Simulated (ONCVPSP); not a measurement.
# Configuration tests for radon (Rn) (ONCV)

radon (Rn), optimised norm-conserving Vanderbilt (ONCV), made with ONCVPSP 4.0.1 (BLYP, scalar-relativistic). Core [Kr] 4d10 4f14, reference 5s2 5p6 5d10 6s2 6p6. Waves: 5s+6s: rc 1.40 bohr, ncon 3, nbas 6, qcut 11.1 1/bohr, 2 projectors; 5p+6p: rc 1.40 bohr, ncon 4, nbas 9, qcut 11.7 1/bohr, 2 projectors; 5d: rc 1.60 bohr, ncon 4, nbas 9, qcut 8.1 1/bohr, 1 projector. Local part: polynomial inside 1.20 bohr (lpopt 5, dvloc0 2 Ha). Core correction: Teter function, fcfact 1.5, rcfact 1.6.

Energies are relative to the spin-unpolarised reference configuration 5s2 5p6 5d10 6s2 6p6; without spin polarisation the order of configurations can differ from experiment.

```json
{"valence configuration": "5s2 5p6 5d10 6s2 6p4", "charge": "+2", "ΔE all-electron (eV)": "31.790", "error AE − PS (meV)": "-17"}
{"valence configuration": "5s2 5p6 5d10 6s2 6p2", "charge": "+4", "ΔE all-electron (eV)": "100.873", "error AE − PS (meV)": "-56"}
```

Problem. What are ΔE and the potential's error for 5s2 5p6 5d10 6s2 6p5?

Solution. ΔE = 11.574 eV all-electron; the error (AE − PS) is -6.0 meV.

Problem. What are ΔE and the potential's error for 5s2 5p6 5d10 6s2 6p3?

Solution. ΔE = 61.361 eV all-electron; the error (AE − PS) is -33 meV.

Note: no bound ghost flagged; GHOST(+) flagged for s at 97.5 eV.

Cost: the ONCVPSP run behind this took 5.9 s (wall time) on one thread (processor not recorded).
